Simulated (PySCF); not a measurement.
A scan of LuB with bad points

PBE; basis Lu x2c-TZVPPall, B x2c-TZVPPall; spin-free X2C with a Gaussian nucleus; PySCF 2.14; quintet, unpaired electrons σ ↑, π ↑↑, δ ↑ requested.

```
R (Å)  E (eV)  ⟨S²⟩  ⟨Lz²⟩  μ (D)
1.778  29.638  6.71  15.41  -2.73
1.860  31.451  7.99  14.23  -3.23
1.943   0.012  6.40   9.40  -2.50
2.005   0.000  6.49   9.43  -2.38
2.067   0.039  6.51   9.34  -2.35
2.129   0.121  6.50   9.22  -2.36
2.212   0.282  6.47   9.07  -2.38
2.315   0.537  6.43   8.89  -2.40
2.439   0.885  6.37   8.72  -2.40
```

The run flagged 1.778, 1.860 Å: there the SCF either missed its threshold or ended in another occupation than the one requested, so the fit leaves that out.
